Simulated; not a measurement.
Effect of the nuclear size on the fermium ion Fm70+, [Ar] 3d10 4s2. Method: Dirac Kohn-Sham, relativistic LDA (MacDonald-Vosko exchange, VWN5 correlation), spin-unpolarised, spherical densities, finite nucleus; Fermi nuclear charge, rms radius 5.89 fm; computed with a radial shooting solver on a logarithmic mesh with Libxc functionals. The rms radius is varied about that value; shifts are against it.

| rms radius (fm) | total energy shift (eV) | density at nucleus (e/bohr^3) | 1s1/2 shift (meV) | 2s1/2 shift (meV) | 3s1/2 shift (meV) | 3p1/2 shift (meV) | 4s1/2 shift (meV) | 4p1/2 (empty) shift (meV) | 5s1/2 (empty) shift (meV) |
|---|---|---|---|---|---|---|---|---|---|
| 5.1966 | -173 | 1.301e+07 | -64700 | -12000 | -2980 | -327 | -1060 | -119 | -490 |
| 5.6204 | -67.3 | 1.233e+07 | -25200 | -4650 | -1160 | -127 | -411 | -46.4 | -191 |
| 5.8852 | 0 | 1.194e+07 | 0.000 | 0.000 | 0.000 | 0.000 | 0.000 | 0.000 | 0.000 |
| 6.1971 | 80.5 | 1.152e+07 | 30100 | 5560 | 1390 | 153 | 492 | 55.7 | 228 |
| 7.0681 | 312 | 1.052e+07 | 117000 | 21500 | 5380 | 594 | 1900 | 216 | 882 |

Slopes of the eigenvalues against <r^2> in GHz/fm^2, as finite differences over the two radii next to the reference (eigenvalue slopes, not the field-shift constants of lines): 1s1/2 1960000, 2s1/2 362000, 3s1/2 90500, 3p1/2 9940, 4s1/2 32000, 4p1/2 (empty) 3620, 5s1/2 (empty) 14800.

Timing: 5 timed runs behind this took 0.06 s of wall time each, on one thread (processor not recorded).
